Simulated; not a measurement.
**Nudged elastic band run: AlBH$_{8}$SSi$_{2}$**

Input file:

```yaml
crystal:
  periodic: [false, false, false]
  atoms:
    - { symbol: B, position_ang: [-0.39578, -1.044468, 1.70976] }
    - { symbol: Si, position_ang: [-0.297565, -1.008009, -0.247253] }
    - { symbol: Si, position_ang: [1.828446, -0.358219, -0.78597] }
    - { symbol: S, position_ang: [-1.842522, 0.106978, -1.248141] }
    - { symbol: Al, position_ang: [-1.692602, 2.020383, -0.374571] }
    - { symbol: H, position_ang: [-0.868363, -0.164769, 2.345276] }
    - { symbol: H, position_ang: [0.060609, -1.952173, 2.317799] }
    - { symbol: H, position_ang: [-0.41582, -2.376349, -0.755462] }
    - { symbol: H, position_ang: [2.026059, -0.38124, -2.231673] }
    - { symbol: H, position_ang: [2.114085, 0.996284, -0.326282] }
    - { symbol: H, position_ang: [2.814243, -1.250062, -0.185235] }
    - { symbol: H, position_ang: [-0.608468, 2.330706, 0.637821] }
    - { symbol: H, position_ang: [-2.702022, 3.046237, -0.84127] }
basis:
  gaussian: { orbitals: STO-3G }
hamiltonian:
  xc: revpbe
neb:
  order_check: false
  images: 3
  f_tol: 0.05
  max_iterations: 60
  initial_path: idpp
  climbing: true
  final_atoms:
    - { symbol: B, position_ang: [-1.13850439, -0.5504199, 1.17999836] }
    - { symbol: Si, position_ang: [0.19874187, -1.25286301, -0.0314524] }
    - { symbol: Si, position_ang: [2.0792777, -0.3049596, -0.87660418] }
    - { symbol: S, position_ang: [-1.72828318, -0.4247495, -0.72308473] }
    - { symbol: Al, position_ang: [-1.45983989, 1.57726615, 0.14428828] }
    - { symbol: H, position_ang: [-0.89125253, 0.58381944, 1.6217111] }
    - { symbol: H, position_ang: [-1.81455816, -1.16570968, 1.91379047] }
    - { symbol: H, position_ang: [0.11554978, -2.66943242, -0.38324067] }
    - { symbol: H, position_ang: [1.88399952, 0.15581864, -2.24796639] }
    - { symbol: H, position_ang: [2.52668779, 0.82913454, -0.07782103] }
    - { symbol: H, position_ang: [3.14526728, -1.3002259, -0.88719322] }
    - { symbol: H, position_ang: [-0.14340542, 2.24866013, -0.16319572] }
    - { symbol: H, position_ang: [-2.75338037, 2.23896009, 0.54556913] }
```

Launched with:

```bash
$ dft run input.yaml --threads 1 --pin off --max-ram 2048MiB --backend cpu --events-out ev --progress --plain --runs-dir out
```

Output, in part (warnings, iteration lines, the closing report on the highest movable image, with atoms numbered from 0):

```
NEB end point (image 0): max|allowed force component| = 1.368e-2 eV/Å (the criterion of neb.relax_end_points is 1.000e-2)
NEB end point (image 4): max|allowed force component| = 1.035e-2 eV/Å (the criterion of neb.relax_end_points is 1.000e-2)
NEB iter   1: max|band force component| = 1.221e0 eV/Å  barrier→ = 0.2494 eV  barrier← = 1.6110 eV  Δτ_max = 0.2000 Å  (111 SCF iters)
NEB iter   2: max|band force component| = 1.331e0 eV/Å  barrier→ = 0.1547 eV  barrier← = 1.5164 eV  Δτ_max = 0.1005 Å  (74 SCF iters)
NEB iter   3: max|band force component| = 5.535e-1 eV/Å  barrier→ = 0.0526 eV  barrier← = 1.4142 eV  Δτ_max = 0.1186 Å  (68 SCF iters)
NEB iter   4: max|band force component| = 3.435e-1 eV/Å  barrier→ = 0.0445 eV  barrier← = 1.4061 eV  CI = image 1  Δτ_max = 0.2000 Å  (68 SCF iters)
NEB iter   5: max|band force component| = 4.894e-1 eV/Å  barrier→ = 0.0343 eV  barrier← = 1.3960 eV  CI = image 1  Δτ_max = 0.0990 Å  (70 SCF iters)
NEB iter   6: max|band force component| = 3.067e-1 eV/Å  barrier→ = 0.0249 eV  barrier← = 1.3866 eV  CI = image 1  Δτ_max = 0.0986 Å  (69 SCF iters)
NEB iter   7: max|band force component| = 1.882e-1 eV/Å  barrier→ = 0.0211 eV  barrier← = 1.3827 eV  CI = image 1  Δτ_max = 0.0523 Å  (68 SCF iters)
NEB iter   8: max|band force component| = 1.260e-1 eV/Å  barrier→ = 0.0176 eV  barrier← = 1.3792 eV  CI = image 1  Δτ_max = 0.0709 Å  (66 SCF iters)
NEB iter   9: max|band force component| = 1.243e-1 eV/Å  barrier→ = 0.0144 eV  barrier← = 1.3761 eV  CI = image 1  Δτ_max = 0.0572 Å  (65 SCF iters)
NEB iter  10: max|band force component| = 7.862e-2 eV/Å  barrier→ = 0.0140 eV  barrier← = 1.3756 eV  CI = image 1  Δτ_max = 0.0286 Å  (66 SCF iters)
NEB iter  11: max|band force component| = 6.971e-2 eV/Å  barrier→ = 0.0140 eV  barrier← = 1.3757 eV  CI = image 1  Δτ_max = 0.0111 Å  (62 SCF iters)
NEB iter  12: max|band force component| = 4.457e-2 eV/Å  barrier→ = 0.0138 eV  barrier← = 1.3755 eV  CI = image 1  Δτ_max = 0.0000 Å  (125 SCF iters)
Total energy: -33597.15968262 eV, -1234.6728453634 hartree
Atom 0 at    -0.549118    -1.022824     1.704234 Å, force    -0.029287     0.007983     0.027932 eV/Å
Atom 1 at    -0.176707    -1.069238    -0.217922 Å, force     0.023400    -0.008986     0.004293 eV/Å
Atom 2 at     1.915382    -0.305244    -0.713964 Å, force    -0.002194     0.001775    -0.006056 eV/Å
Atom 3 at    -1.794213    -0.024653    -1.196016 Å, force    -0.009912    -0.008314    -0.002021 eV/Å
Atom 4 at    -1.658000     1.950975    -0.461906 Å, force     0.002565     0.018236     0.007207 eV/Å
Atom 5 at    -0.655874     0.007144     2.279317 Å, force     0.008200    -0.003862    -0.016547 eV/Å
Atom 6 at    -0.746013    -2.001926     2.339361 Å, force     0.005189    -0.007411    -0.009697 eV/Å
Atom 7 at    -0.258757    -2.434709    -0.736611 Å, force     0.000280     0.002270    -0.001192 eV/Å
Atom 8 at     2.085428    -0.132167    -2.153029 Å, force     0.001750    -0.002762     0.000469 eV/Å
Atom 9 at     2.196300     0.978779    -0.082397 Å, force    -0.001221     0.002438    -0.002733 eV/Å
Atom 10 at     2.925615    -1.254073    -0.258193 Å, force     0.000289     0.001311     0.001045 eV/Å
Atom 11 at    -0.534701     2.371869     0.462465 Å, force     0.000249    -0.001294    -0.001920 eV/Å
Atom 12 at    -2.729042     2.901365    -0.950539 Å, force     0.000693    -0.001384    -0.000780 eV/Å
Dipole moment:     0.092028     0.096413    -0.008784 e Å
```

It converged. Another band between the same ends (9 images) ends at a top of the same energy, where a vibrational analysis finds 1 clearly imaginary mode. So few images can step over the top or miss a turn of the path. Limits of this set-up: minimal basis.

Final band (atoms are numbered from 1 in the order of the input):

```json
{"image": "0", "path coordinate (Å)": "0.00", "energy (kcal/mol)": "0.0", "B1–S4 (Å)": "3.49", "dihedral H6–B1–Si2–Si3 (°)": "99"}
{"image": "1", "path coordinate (Å)": "0.96", "energy (kcal/mol)": "0.3", "B1–S4 (Å)": "3.31", "dihedral H6–B1–Si2–Si3 (°)": "68"}
{"image": "2", "path coordinate (Å)": "2.20", "energy (kcal/mol)": "-12.0", "B1–S4 (Å)": "2.25", "dihedral H6–B1–Si2–Si3 (°)": "19"}
{"image": "3", "path coordinate (Å)": "3.44", "energy (kcal/mol)": "-23.0", "B1–S4 (Å)": "2.03", "dihedral H6–B1–Si2–Si3 (°)": "-3"}
{"image": "4", "path coordinate (Å)": "4.69", "energy (kcal/mol)": "-31.4", "B1–S4 (Å)": "2.00", "dihedral H6–B1–Si2–Si3 (°)": "-4"}
```

The run took 2.1 min on 1 thread of Arm Neoverse V1 (shared host), peak memory 0.11 GiB.
